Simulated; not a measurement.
All-electron atom: Bk92+ in [He] 2s2 2p1. Calculated with a radial shooting solver on a logarithmic mesh with Libxc functionals: Dirac Kohn-Sham, PBE, spin-unpolarised, spherical densities, finite nucleus; open shells fill j = l - 1/2 first; Fermi nuclear charge, rms radius 5.82 fm (estimated from 0.836 A^(1/3) + 0.57 fm).

Radial electron density D(r) = 4 pi r^2 rho(r):

r (bohr),D(r) (e/bohr)
0.0007472,20.16
0.0009054,25.77
0.001088,32.35
0.001308,40.30
0.001572,49.72
0.001905,61.18
0.00229,73.64
0.002753,87.24
0.003309,101.4
0.004009,115.8
0.004819,128.0
0.005793,136.9
0.006963,140.8
0.008437,138.1
0.01014,128.4
0.01219,112.9
0.01465,94.09
0.01775,75.50
0.02134,62.99
0.02565,57.93
0.03083,58.93
0.03706,61.05
0.04491,58.18
0.05398,47.69
0.06489,32.11
0.07799,17.04
0.0945,6.508
0.1136,1.836
0.1365,0.3466
0.1641,0.04057

D(r) has 2 maxima, at r = 0.00713, 0.0380 bohr, and minima at 0.0269 bohr, inside which lie 2.41 electrons.

Timing: the run behind this took 0.03 s on one thread (processor not recorded).
